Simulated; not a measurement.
The numbers below are computed, except where a source is named.
Kinetic energies: the exact non-interacting value of the Kohn-Sham orbitals and orbital-free approximations, as 100 (|E| - |E exact|)/|E exact|, negative where the magnitude is too small. Species: Rf4+ [Rn] 5f14; Th83+ [He] 2s2 2p3. Level of theory: non-relativistic Kohn-Sham, exchange-only PBE, spin-polarised, spherical densities, point nucleus (a radial shooting solver on a logarithmic mesh with Libxc functionals). Every spin shell is full or empty, so the densities are truly spherical. Functionals are evaluated on that one density, not self-consistently.

| functional | Rf4+ | Th83+ |
|---|---|---|
| exact (hartree) | 34332.4 | 12774.5 |
| Thomas-Fermi | -4.23 | -7.88 |
| von Weizsacker | -67.60 | -33.27 |
| TF + vW/9 | -0.63 | -0.47 |
| TF + vW/5 | +2.25 | +5.47 |
| LC94 | +0.04 | -0.05 |
| APBEK | +0.06 | -0.01 |
| revAPBEK | +0.18 | +0.46 |
| Perdew 92 | -0.62 | -0.45 |
| Thakkar | -0.84 | -0.24 |
| Pearson | -0.75 | -2.52 |
| LKT | +14.43 | +35.67 |
| PG1 | +11.22 | +29.85 |
| Ernzerhof | -0.45 | +0.77 |

Cost: of two timed runs behind this, the shorter took 0.06 s of wall time and the longer 0.3 s, on one thread (processor not recorded).
